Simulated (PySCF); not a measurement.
H₅BN₂ (SMILES NBN), singlet, at a GFN2-xTB geometry; PySCF with LC-WPBE/6-31G*, TDA.

This input is right and runs as meant.

PySCF was given this input:
```python
from pyscf import gto, scf, dft, tdscf

mol = gto.Mole()
mol.atom = '''
    B    -0.264798   -0.272505   -0.357407
    H    -0.859807   -0.884831   -1.160511
    N    -0.105214    1.111429   -0.510598
    H    -0.476954    1.629438   -1.284495
    H     0.394322    1.685971    0.145369
    N     0.285273   -0.926129    0.753630
    H     0.804167   -0.452602    1.472273
    H     0.201848   -1.912551    0.913175
'''
mol.basis = '6-31g*'
mol.charge = 0
mol.spin = 0
mol.verbose = 3
mol.build()

mf = dft.RKS(mol)
mf.xc = 'lc_wpbe'
mf.kernel()
td = mf.TDA()
td.nstates = 5
td.kernel()
td.analyze()
```

It converges to -137.34212 Eh.

Edit:
```diff
 td.nstates = 5
+td.max_cycle = 1
 td.kernel()
```

Task: Predict the outcome of the edited job.

Result: td.max_cycle is too small. The run doesn't converge: `TD-SCF states [0, 1, 2, 3, 4] not converged.`.

Edit:
```diff
 '''
-mol.basis = '6-31g*'
+mol.basis = 'sto-3g'
 mol.charge = 0
```

Task: What does the program do after this edit?

Result: A minimal basis was used for excited states. The run ends without an error and gives excitation energies of 10.49, 11.82, 12.87, 13.53, 13.65 eV, where the correct input gives 8.37, 8.96, 9.04, 9.36, 10.17 eV.

Edit:
```diff
 mf.xc = 'lc_wpbe'
+mf.max_cycle = 2
 mf.kernel()
```

Task: Predict the outcome of the edited job.

Result: The response ran on an unconverged SCF. The run doesn't converge: `WARN: Ground state SCF is not converged`.
